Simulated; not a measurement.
Results of a calculation; reference values are marked as such.
All-electron atom: Au2+ in [Kr] 4d10 4f14 5s2 5p5 5d9 6p1 (not the ground configuration). Level of theory: scalar-relativistic Kohn-Sham, HCTH/407, spin-unpolarised, spherical densities, finite nucleus; Fermi nuclear charge, rms radius 5.4371 fm (a radial shooting solver on a logarithmic mesh with Libxc functionals).

Local quantities along the radius. ELF = 1/(1 + alpha^2) is the electron localisation function; alpha = (tau - tau_W)/tau_unif compares the Pauli kinetic energy density with that of the uniform gas. tau is taken from the large components.

```
   r/bohr * ELF (the largest magnitude, 0.999, reaches the edge; | marks zero)
 0.001166 |                                                      *
 0.001593 |                                                      *
 0.002159 |                                                      *
 0.002926 |                                                      *
 0.003966 |                                                      *
 0.005418 |                                                      *
 0.007342 |                                                     *
 0.009951 |                                                   *
  0.01349 |                                           *
  0.01828 |                          *
  0.02497 |                 *
  0.03384 |                           *
  0.04586 |                                       *
  0.06216 |                                    *
  0.08492 |                    *
   0.1151 |                          *
    0.156 |                                      *
   0.2114 |                        *
   0.2865 |                  *
   0.3914 |                                      *
   0.5304 |                               *
   0.7189 |                *
   0.9743 |                              *
    1.331 |                               *
    1.804 |                 *
    2.445 |      *
    3.313 |   *
     4.49 |  *
    6.134 *
    8.314 *
```

On this mesh the ELF has minima near r = 0.025, 0.099, 0.25, 0.72 bohr, which separate the shells, and maxima near 0.053 (0.74), 0.16 (0.72), 0.39 (0.71), 1.1 (0.63).

Cost: the run behind this took 0.17 s of wall time on one thread (processor not recorded).
